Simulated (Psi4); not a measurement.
Here is a job for Psi4.
```
memory 2 GB

molecule {
0 1
  C    -0.00613316    1.08295583    0.05853653
  C     0.00685792   -1.08220991    0.07093756
  C    -1.08294605   -0.00683358   -0.05863980
  C     1.08222129    0.00608767   -0.07083428
  H    -0.01505399    1.84231484   -0.72076860
  H    -0.00362364    1.57729882    1.02791527
  H     0.00710304   -1.85049784   -0.69961794
  H     0.01523239   -1.56535126    1.04591487
  H    -1.84243222   -0.00692746    0.72059245
  H    -1.57713057   -0.01535111   -1.02806518
  H     1.85038317    0.01511046    0.69979409
  H     1.56552182    0.00340356   -1.04576496
}

set basis def2-svp
set freeze_core true

energy('ccsd(t)')
print_variables()
```

What does this run give for the total energy, MP2 correlation energy, nuclear repulsion energy, number of basis functions, coupled-cluster correlation energy (without the perturbative part)?


```yaml
total_energy: -156.6201 Eh
MP2 correlation energy: -0.5654 Eh
nuclear_repulsion_energy: 127.6179 Eh
number_of_basis_functions: 96
coupled-cluster correlation energy (without the perturbative part): -0.6172 Eh
```

Roughly what does it cost on one core?

around 29 core-seconds (rough).
